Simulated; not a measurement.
Fr LXXVIII, 10 electrons, occupied as [Ne].

Method: Dirac Kohn-Sham, PBE, spin-unpolarised, spherical densities, point nucleus; computed with a radial shooting solver on a logarithmic mesh with Libxc functionals.

Energy parts (hartree):
| part | energy |
|---|---|
| total | -15969.9378 |
| kinetic | 20032.4308 |
| electron-nucleus | -36835.1099 |
| Hartree | 1004.5449 |
| exchange-correlation | -171.8036 |

Orbitals (lengths in bohr, moments of r in powers of bohr; r(90%) holds 90 % of the orbital's charge):
orbital,occ.,eigenvalue (hartree),r(90%),<1/r>
1s1/2,2,-4004.401,0.0272,111.7
2s1/2,2,-947.0639,0.0952,28.34
2p1/2,2,-925.8587,0.0827,28.18
2p3/2,4,-815.1585,0.0946,21.72
3s1/2,0,-392.8325,0.214,11.41
3p1/2,0,-385.6794,0.204,11.31
3p3/2,0,-354.6964,0.222,9.504

The highest occupied level is 2p3/2 at -22182 eV. The density falls to 0.001 e/bohr^3 at r = 0.27 bohr. Summed over all electrons, <r^2> = 0.03209 bohr^2, which gives a Langevin (diamagnetic) susceptibility term of -0.0254 x 10^-6 cm^3/mol.

Cost: the calculation behind this took 0.04 s (wall time) on one thread (processor not recorded).
